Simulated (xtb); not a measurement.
HgI$_{2}$, charge +2, singlet, at a GFN2-xTB geometry of the parent state (such geometries of metal compounds can be far from the true shape) (a state made from the parent by changing its charge); GFN0-xTB (xtb).

The xtb input:
```
$ xtb mol.xyz --gfn 0 --chrg 2 --uhf 0 --json

# file mol.xyz
3

Hg     0.00000000     0.00000000     0.00000000
I      0.00000000     0.00000000     2.68280601
I     -0.00000000    -0.00000000    -2.68280601
```

Output, abridged:

```
   ID    Z sym.   atoms
    1   80 Hg     1
    2   53 I      2, 3

           -------------------------------------------------
          |                Calculation Setup                |
           -------------------------------------------------

           -------------------------------------------------
          |                 G F N 0 - x T B                 |
           -------------------------------------------------

          ...................................................
          :                      SETUP                      :
          :.................................................:
          :  # basis functions                  24          :
          :  # atomic orbitals                  22          :
          :  # shells                            8          :
          :  # electrons                        14          :
          :  electronic temp.          300.0000000     K    :
          :  accuracy                    1.0000000          :
          :  -> integral cutoff          0.2500000E+02      :
          :  -> integral neglect         0.1000000E-07      :
          ...................................................

         :::::::::::::::::::::::::::::::::::::::::::::::::::::
         ::                     SUMMARY                     ::
         :::::::::::::::::::::::::::::::::::::::::::::::::::::
         :: total energy              -3.623739765205 Eh    ::
         :: gradient norm              0.032096628145 Eh/a0 ::
         :: HOMO-LUMO gap              0.000000000000 eV    ::
         ::.................................................::
         :: H0 energy                 -7.170604916897 Eh    ::
         :: repulsion energy           0.014545928201 Eh    ::
         :: electrostat energy         3.532941683962 Eh    ::
         :: -> Gsolv                   0.000000000000 Eh    ::
         ::    -> Gsasa                0.000000000000 Eh    ::
         ::    -> Gshift               0.000000000000 Eh    ::
         :: dispersion energy         -0.000622460470 Eh    ::
         :: short-range corr.          0.000000000000 Eh    ::
         :: add. restraining           0.000000000000 Eh    ::
         :: total charge               2.000000000000 e     ::
         :::::::::::::::::::::::::::::::::::::::::::::::::::::

           -------------------------------------------------
          |                Property Printout                |
[...]
         9                         -0.2994502              -8.1485
        10                         -0.0949463              -2.5836
        11                         -0.0949463              -2.5836
        12                         -0.0492750              -1.3408
        13                         -0.0492750              -1.3408
        14                         -0.0489392              -1.3317
        15                         -0.0489392              -1.3317
        16                         -0.0472966              -1.2870
        17                         -0.0472966              -1.2870
        18                         -0.0445905              -1.2134
       ...                                ...                  ...
        22                          2.3401966              63.6800
      -------------------------------------------------------------
                  HL-Gap            0.0000000 Eh            0.0000 eV
             Fermi-level            0.0000000 Eh            0.0000 eV

     #   Z          covCN         q      C6AA      α(0)
     1  80 Hg       1.763     0.721   234.220    26.684
     2  53 I        0.882     0.639   327.137    31.243
     3  53 I        0.882     0.639   327.137    31.243

 Mol. C6AA /au·bohr⁶  :       2648.111892
 Mol. C8AA /au·bohr⁸  :     249836.874684
 Mol. α(0) /au        :         89.169552

Wiberg/Mayer (AO) data.
largest (>0.10) Wiberg bond orders for each atom

 ---------------------------------------------------------------------------
     #   Z sym  total        # sym  WBO       # sym  WBO       # sym  WBO
 ---------------------------------------------------------------------------
     1  80 Hg   1.839 --     3 I    0.920     2 I    0.920
     2  53 I    0.920 --     1 Hg   0.920
     3  53 I    0.920 --     1 Hg   0.920
 ---------------------------------------------------------------------------

Topologies differ in total number of bonds
Writing topology from bond orders to xtbtopo.mol

 dipole moment from electron density (au)
     X       Y       Z
   0.0000  -0.0000   0.0000  total (Debye):    0.000

           -------------------------------------------------
          | TOTAL ENERGY               -3.623739765205 Eh   |
          | GRADIENT NORM               0.032096628145 Eh/α |
          | HOMO-LUMO GAP               0.000000000000 eV   |
           -------------------------------------------------

normal termination of xtb
```
